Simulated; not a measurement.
Ideal-gas functions of C3H5Si (`[C]#C[SiH2]C`) radical at 500 K and 1 bar, from a frequency run at PBE0-D4/def2-TZVP.

Molar mass 69.16 g/mol, point group Cs (symmetry number 1), electronic degeneracy 2, moments of inertia 34.222, 143.723, 168.893 u Å². Harmonic wavenumbers (cm⁻¹, unscaled): 118, 145, 190, 277, 487, 611, 681, 706, 751, 883, 902, 949, 1277, 1446, 1450, 2158, 2232, 2232, 3056, 3142, 3148.

Use S(trans) = R[1.5 ln M + 2.5 ln T − 1.1517]; rotational temperatures θ = 24.2544 K / I; S(rot) = R[ln(√π/σ · √(T³/θAθBθC)) + 1.5]; for each mode x = 1.438777 ν̃/T, S = R[x/(eˣ − 1) − ln(1 − e⁻ˣ)] and H = RT x/(eˣ − 1); 1 cm⁻¹ = 0.0119627 kJ/mol; R = 8.31446 J/(mol·K).

**Question.** By hand: the entropy, in J/(mol·K).

**Answer.** Translation 172.4. Rotation: θ = 0.7087, 0.1688, 0.1436 K, giving 111.6. Vibration, mode by mode: 17.33, 15.64, 13.44, 10.42, 6.16, 4.62, 3.94, 3.72, 3.36, 2.49, 2.38, 2.14, 1.01, 0.68, 0.67, 0.12, 0.10, 0.10, 0.01, 0.01, 0.01, in all 88.3. Electronic 5.8. Sum 378.1 J/(mol·K).

**Question.** By hand: H − E and G − E in kJ/mol, counted from the electronic energy.

**Answer.** Zero-point energy ½ × 26841 × 0.0119627 = 160.5; thermal vibration 23.6; translation, rotation and pV give 4 RT = 16.6. H − E = 200.7 kJ/mol, and G − E = 200.7 − 500 × 378.1/1000 = 11.6 kJ/mol.

Vibration gives 23 % of the entropy, 33.0 J/(mol·K) of it from the modes under 150 cm⁻¹: soft modes count most, and the harmonic formula is weakest for them.

Wall-clock times of runs on this molecule (9 atoms): PBE0-D4/def2-TZVP relaxation, 25 s; PBE0-D4/def2-TZVP vibrational analysis, 70 s. They ran on 4 threads of AMD EPYC 7B13. The hosts were shared, and the program was a development build.
